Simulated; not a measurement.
The numbers below are computed, except where a source is named.
Species: U XXXIX. Configuration: [Kr] 4d10 4f8. Level of theory: Dirac Kohn-Sham, PBE, spin-unpolarised, spherical densities, finite nucleus; open shells fill j = l - 1/2 first; Fermi nuclear charge, rms radius 5.8571 fm (a radial shooting solver on a logarithmic mesh with Libxc functionals).

Normalised radial functions P(r) = r R(r) (large component), r in bohr:

```
   r/bohr * 4s1/2, o 4p1/2, + 4d5/2 (the largest magnitude, 2.14, reaches the edge; | marks zero, & curves that meet)
 0.002254                             +o    *
 0.002562                             + o   *
 0.002911                             + o    *
 0.003309                             + o    *
 0.003761                             +  o   *
 0.004274                             +  o   *
 0.004858                             +  o    *
 0.005521                             +   o  *
 0.006275                             +   o  *
 0.007132                             +    o *
 0.008106                             +     &
 0.009213                             +     &
  0.01047                             +    * o
   0.0119                             +  *    o
  0.01353                             |+*      o
  0.01537                             *+        o
  0.01747                           * |+        o
  0.01986                         *   | +        o
  0.02257                       *     | +        o
  0.02565                     *       |  +       o
  0.02916                   *         |   +      o
   0.0334                  *          |    +    o
  0.03796                  *          |     + o
  0.04315                   *         |     o +
  0.04904                     *       | o      +
  0.05574                        *   o|          +
  0.06335                       o    *|            +
    0.072                   o         |   *         +
  0.08183                o            |        *     +
    0.093             o               |             *+
   0.1057             o               |             + *
   0.1201               o             |           +   *
   0.1365                   o         |       +    *
   0.1552                          o  |  +   *
   0.1764                          +* |    o
   0.2005                  *+         |            o
   0.2278          *  +               |                   o
    0.259    *   +                    |                        o
   0.2943  *  +                       |                          o
   0.3345   * +                       |                        o
   0.3802      +*                     |                    o
   0.4321          + *                |               o
    0.495               +  *          |          o
   0.5626                   +   *     |     o
   0.6395                       +  *  |  o
   0.7268                          + *|o
    0.826                            +*o
   0.9388                            +&
    1.067                             &
    1.213                             &
    1.378                             &
    1.567                             &
     1.78                             &
```

4s1/2: eigenvalue -2689.1 eV, 3 radial nodes at r = 0.0155, 0.0644, 0.172 bohr, <r> = 0.311 bohr, 90 % of the charge inside 0.443 bohr. 4p1/2: eigenvalue -2533.5 eV, 2 radial nodes at r = 0.0532, 0.164 bohr, <r> = 0.307 bohr, 90 % of the charge inside 0.444 bohr. 4d5/2: eigenvalue -1983.7 eV, 1 radial node at r = 0.165 bohr, <r> = 0.339 bohr, 90 % of the charge inside 0.497 bohr.

The calculation behind this took 0.18 s on one thread (processor not recorded).
